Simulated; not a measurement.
The gradient vanishes at this geometry of [GeH4]+ (point group C2v).

```xyz
5

Ge     0.0413    -0.0413     0.0000
H      1.2640     0.1892     0.8529
H     -0.6121     1.3330    -0.6140
H     -1.3330     0.6121     0.6140
H     -0.1892    -1.2640    -0.8529
```
Charge +1, spin multiplicity 2.

Is this stationary point a minimum or a saddle point for Hartree-Fock/def2-TZVP, unrestricted as run? Give the evidence from the Hessian.

First-order saddle, 285i cm⁻¹. Modes (cm⁻¹): 285i, 648, 688, 778, 971, 1266, 1808, 2356, 2387. The lowest imaginary mode moves mainly H2, H5, H4, H3. Stepping along it and relaxing lowers the energy by 6.70 kcal/mol: one Ge–H bond opens, leaving an H atom loosely bound to GeH3+, in a shape that is trigonal monopyramidal (that point against this one: Ge–H 1.51/2.17 against 1.51/1.64 Å; sorted bond angles differing by up to 34°), and the point group is then C3v (minimum). Another start of this set ends 16.4 kcal/mol lower than the final point (GeH2 + H2, closest contact Ge···H 2.13 Å; Cs). At the final point <S²> = 0.75.
